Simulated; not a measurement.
`[CH3][In]([F])[Cl]` + H₂Se → `[F][In]([Cl])[SeH]` + CH₄ at 400 K and 1 bar (ligand exchange at the In–C bond).

Computed with an electronic-structure code on PBE0-D4/def2-TZVP structures; ΔE is electronic, products minus reactants. CCSD(T)/CBS adds triple-zeta CCSD(T) − MP2 to the extrapolated MP2 energy (def2 sets, frozen cores). This one scheme is used for every species. Elements past krypton have def2 core potentials. For In, Se outer-core shells are correlated without core-valence functions, which leaves a few kJ/mol of doubt a bond. Scalar relativity is left out up to krypton. One conformer a species, not always the lowest.

```json
{"species": "`[CH3][In]([F])[Cl]`", "CCSD(T)/CBS energy (Eh)": "-789.33016", "H − E (kJ/mol)": "130.9", "S (J/(mol·K))": "394.7"}
{"species": "H₂Se", "CCSD(T)/CBS energy (Eh)": "-2401.89790", "H − E (kJ/mol)": "49.4", "S (J/(mol·K))": "229.5"}
{"species": "`[F][In]([Cl])[SeH]`", "CCSD(T)/CBS energy (Eh)": "-3150.81023", "H − E (kJ/mol)": "58.0", "S (J/(mol·K))": "395.8"}
{"species": "CH₄", "CCSD(T)/CBS energy (Eh)": "-40.46206", "H − E (kJ/mol)": "131.3", "S (J/(mol·K))": "197.2"}
```

H − E and S are ideal-gas, rigid-rotor, harmonic terms from PBE0-D4/def2-TZVP, for one conformer and one mirror image of each species. 1 Eh = 2625.50 kJ/mol, R = 8.31446 J/(mol·K).

Problem. By hand: ΔE, ΔH, ΔS and ΔG.

Solution. ΔE = (-3150.81023) + (-40.46206) − (-789.33016) − (-2401.89790) = -0.04423 Eh = -116.1 kJ/mol. Δ(H − E) = 58.0 + 131.3 − 130.9 − 49.4 = 9.0, so ΔH = -107.1 kJ/mol. ΔS = 395.8 + 197.2 − 394.7 − 229.5 = -31.2 J/(mol·K). ΔG = -107.1 − 400 × (-31.2)/1000 = -94.6 kJ/mol.

Problem. By hand: the equilibrium constant, and the temperature at which ΔG would vanish if ΔH and ΔS stayed fixed.

Solution. log₁₀ K = −ΔG/(RT ln 10) = 12.4. ΔG = 0 at ΔH/ΔS = 3433 K, far beyond where these terms or the molecules hold.

ΔH outweighs TΔS. A doubt of 5 kJ/mol in ΔE shifts log₁₀ K by 0.7 here. Other conformers and mirror images would add mixing entropy, several J/(mol·K) or more a flexible species. Modes under 60 cm⁻¹, often nearly free rotors, make the harmonic entropy too high. These are equilibria of isolated gas molecules and say nothing of rates. Largest T1 diagnostic: 0.014 (customary marks: 0.02 for closed shells, 0.045 for open ones).

Wall-clock times of runs on species here (3 to 7 atoms): PBE0-D4/def2-TZVP relaxation (4 runs), 0.85 to 21 s each; PBE0-D4/def2-TZVP vibrational analysis (4 runs), 1.7 to 81 s each. They ran on 2 to 4 threads of AMD EPYC 7R13 (where recorded). Some hosts were shared, and the program was a development build.
